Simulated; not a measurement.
One change: `NPNCF` becomes `CBNCF`.

PBE0-D4/def2-TZVP geometries, multiplicity 1. Each molecule was computed in one conformer, which needn't be the lowest.

```json
{"property": "HOMO–LUMO gap (PBE0/def2-TZVPP) / eV", "`NPNCF`": "7.67"}
{"property": "size of the dipole moment (ωB97M-V/def2-TZVPP) / D", "`NPNCF`": "1.15"}
{"property": "size of the dipole moment (PBE/def2-TZVPP) / D", "`NPNCF`": "1.13"}
{"property": "LUMO energy (PBE/def2-TZVPP) / eV", "`NPNCF`": "-0.32"}
{"property": "HOMO–LUMO gap (B3LYP/def2-TZVPP) / eV", "`NPNCF`": "7.19"}
{"property": "HOMO energy (ωB97M-V/def2-TZVPP) / eV", "`NPNCF`": "-9.37"}
```

Give the same properties after the change, and the shifts. (Best estimate.)

The calculation gave: 
```json
{"property": "HOMO–LUMO gap (PBE0/def2-TZVPP) / eV", "`CBNCF`": "8.85", "shift": "1.18"}
{"property": "size of the dipole moment (ωB97M-V/def2-TZVPP) / D", "`CBNCF`": "1.83", "shift": "0.68"}
{"property": "size of the dipole moment (PBE/def2-TZVPP) / D", "`CBNCF`": "1.76", "shift": "0.63"}
{"property": "LUMO energy (PBE/def2-TZVPP) / eV", "`CBNCF`": "-0.71", "shift": "-0.39"}
{"property": "HOMO–LUMO gap (B3LYP/def2-TZVPP) / eV", "`CBNCF`": "8.38", "shift": "1.19"}
{"property": "HOMO energy (ωB97M-V/def2-TZVPP) / eV", "`CBNCF`": "-10.93", "shift": "-1.56"}
```

With PBE0 the HOMO falls by 1.44 eV and the LUMO falls by 0.26 eV, so the gap widens by about 1.18 eV. PBE moves the HOMO by -1.32 eV and ωB97M-V by -1.56 eV. Dipoles are sizes alone; their direction can turn.

B3LYP here is the variant with VWN-RPA as its local correlation; programs differ in this.

Positive LUMOs are unbound, so they and the gaps depend on the basis.

Wall times of runs on species here (11 to 12 atoms): PBE0-D4/def2-TZVPP single point (2 runs), 1.1 to 2.2 s each; B97M-V/def2-TZVPP single point, 2.9 s; wB97M-V/def2-TZVPP single point (2 runs), 3.6 to 9 s each; PBE0-D4/def2-TZVP relaxation (2 runs), 12 to 20 s each; PBE0-D4/def2-TZVP vibrational analysis, 57 s. They ran on 4 threads of AMD EPYC 9R45 or Arm Neoverse V1. The hosts were shared, so the times are rough. The program was a development build.
